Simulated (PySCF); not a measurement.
One of the candidates below gave these computed data.

All candidates are C5H13ClOSi2.

* NMR, other nuclei: isotropic shieldings of nuclei other than C and H, by class: 337 (1 O), 374 (1 Si), 392 (1 Si), 740 (1 Cl) ppm [GIAO PBE0/pcSseg-1]
* 13C NMR: chemical shifts (computed TMS as zero) by class: 67.2 (1 C), 43.9 (1 C), 40.9 (1 C), 28.5 (1 C), 28.4 (1 C) ppm [GIAO PBE0/pcSseg-1]
* Dipole: 1.97 D [PBE0/pcSseg-1]
* Rotational structure: rotational constants A, B, C: 2.030, 0.459, 0.428 GHz [GFN2-xTB]
* 1H NMR: chemical shifts (computed TMS as zero) by class: 5.17 (1 H), 5.16 (3 H), 5.12 (1 H), 4.52 (1 H), 2.42 (1 H), 2.20 (1 H), 2.09 (1 H), 1.99 (1 H), 1.81 (1 H), 1.63 (1 H), 1.44 (1 H) ppm [GIAO PBE0/pcSseg-1]

The electronic properties come from PySCF, for the isolated species, density fitting. Levels stand in brackets. One conformer (not necessarily the lowest) at the GFN2-xTB geometry, without solvent, vibrations or thermal averaging. GFN2-xTB frequencies show an imaginary mode (51i cm⁻¹), so this geometry is no minimum at that level. Each NMR value is the plain mean over a class of atoms that symmetry, rotation or inversion makes alike.

Question: Which candidate is it?
A. `[SiH3]O[Si@H](Cl)CC1CCC1`
B. `C[C@@H]1CC[Si@](Cl)(O[SiH3])C1`
C. `C=C(Cl)[SiH2]OC[SiH](C)C`
D. `C=C(Cl)[SiH2]O[SiH2]C(C)C`
E. `[SiH3]O[SiH2][C@@H]1CC[C@@H](Cl)C1`

Answer: E. It is `[SiH3]O[SiH2][C@@H]1CC[C@@H](Cl)C1`. Numbering: `[SiH3:1][O:2][SiH2:3][C@@H:4]1[CH2:5][CH2:6][C@@H:7]([Cl:8])[CH2:9]1`. Its formula, C5H13ClOSi2, gives 1 degree of unsaturation: 1 ring and 0 π bonds in the structure found. 5 carbons fall into 5 classes; from least to most shielded: sp3 C–Cl carbon [C7] (67.2 ppm), ring CH2 carbon [C9] (43.9 ppm), ring CH2 carbon [C6] (40.9 ppm), ring CH2 carbon [C5] (28.5 ppm), ring sp3 carbon bound to silicon [C4] (28.4 ppm). Hydrogen classes from least to most shielded: 1 H on an oxygen-bound silicon, Si3 (5.17 ppm), 3 H on an oxygen-bound silicon, Si1 (5.16 ppm), 1 H on an oxygen-bound silicon, Si3 (5.12 ppm), 1 H on an sp3 C–Cl carbon, C7 (4.52 ppm), 1 H on a ring CH2 carbon, C6 (2.42 ppm), 1 H on a ring CH2 carbon, C6 (2.20 ppm), 1 H on a ring CH2 carbon, C5 (2.09 ppm), 1 H on a ring CH2 carbon, C9 (1.99 ppm), 1 H on a ring CH2 carbon, C9 (1.81 ppm), 1 H on a ring CH2 carbon, C5 (1.63 ppm), 1 H on an sp3 carbon bound to silicon, C4 (1.44 ppm). The other shieldings belong to: 337 ppm, siloxane oxygen [O2]; 374 ppm, oxygen-bound silicon [Si3]; 392 ppm, oxygen-bound silicon [Si1]; 740 ppm, alkyl chlorine [Cl8]. The optimised geometry has point group C1 and is an asymmetric top.

The others, at the same levels:
- `[SiH3]O[Si@H](Cl)CC1CCC1` fails: its computed 13C shifts are 32.8 (1 C), 32.5 (1 C), 31.0 (1 C), 30.9 (1 C), 17.9 (1 C) ppm, 1H shifts are 5.37 (1 H), 5.23 (3 H), 2.49 (1 H), 2.34 (1 H), 2.33 (1 H), 2.04 (1 H), 1.96 (1 H), 1.90 (1 H), 1.74 (1 H), 1.12 (1 H), 0.72 (1 H) ppm and rotational constant A is 1.146 GHz (against 2.030 GHz).
- `C[C@@H]1CC[Si@](Cl)(O[SiH3])C1` fails: its computed 13C shifts are 34.9 (1 C), 34.8 (1 C), 26.7 (1 C), 23.6 (1 C), 14.1 (1 C) ppm, 1H shifts are 5.18 (3 H), 2.26 (1 H), 1.72 (1 H), 1.53 (1 H), 0.96 (3 H), 0.91 (1 H), 0.73 (1 H), 0.73 (1 H), 0.69 (1 H) ppm and rotational constant A is 1.215 GHz (against 2.030 GHz).
- `C=C(Cl)[SiH2]O[SiH2]C(C)C` fails: it has 4 carbon classes against 5; its computed 13C shifts are 157.2 (1 C), 135.1 (1 C), 20.5 (1 C), 20.0 (2 C) ppm, 1H shifts are 6.35 (1 H), 6.00 (1 H), 5.20 (2 H), 5.18 (2 H), 1.21 (6 H), 0.67 (1 H) ppm and rotational constant A is 1.347 GHz (against 2.030 GHz).
- `C=C(Cl)[SiH2]OC[SiH](C)C` fails: it has 4 carbon classes against 5; its computed 13C shifts are 149.3 (1 C), 135.9 (1 C), 57.1 (1 C), -5.7 (2 C) ppm, 1H shifts are 6.49 (1 H), 6.36 (1 H), 4.84 (2 H), 4.42 (1 H), 3.74 (2 H), 0.27 (6 H) ppm and smallest rotational constant is 0.374 GHz (against 0.428 GHz).

Each candidate is one conformer, not necessarily the lowest. The conformers computed, where there is a choice (atom-mapped SMILES and torsion angles):
- `[SiH3:1][O:2][Si@H:3]([Cl:4])[CH2:5][CH:6]1[CH2:7][CH2:8][CH2:9]1`: Si1–O2–Si3–Cl4 75°, O2–Si3–C5–C6 48°, Si3–C5–C6–C7 74°
- `[CH2:1]=[C:2]([Cl:3])[SiH2:4][O:5][SiH2:6][CH:7]([CH3:8])[CH3:9]`: C1–C2–Si4–O5 -138°, C2–Si4–O5–Si6 27°, Si4–O5–Si6–C7 46°, O5–Si6–C7–C8 58°
- `[CH2:1]=[C:2]([Cl:3])[SiH2:4][O:5][CH2:6][SiH:7]([CH3:8])[CH3:9]`: C1–C2–Si4–O5 0°, C2–Si4–O5–C6 180°, Si4–O5–C6–Si7 180°, O5–C6–Si7–C8 60°

The conformers of `[SiH3]O[SiH2][C@@H]1CC[C@@H](Cl)C1` and `C[C@@H]1CC[Si@](Cl)(O[SiH3])C1` aren't listed.

Run times: 5 timed runs behind this (PBE0/pcSseg-1 NMR shielding; inputs of 22 atoms) took 1.8 to 2.3 min of wall time each (median 1.9 min), on one thread of Arm Neoverse N1 or Intel Xeon at 2.7 GHz. The hosts were shared with other jobs, which can slow a run.
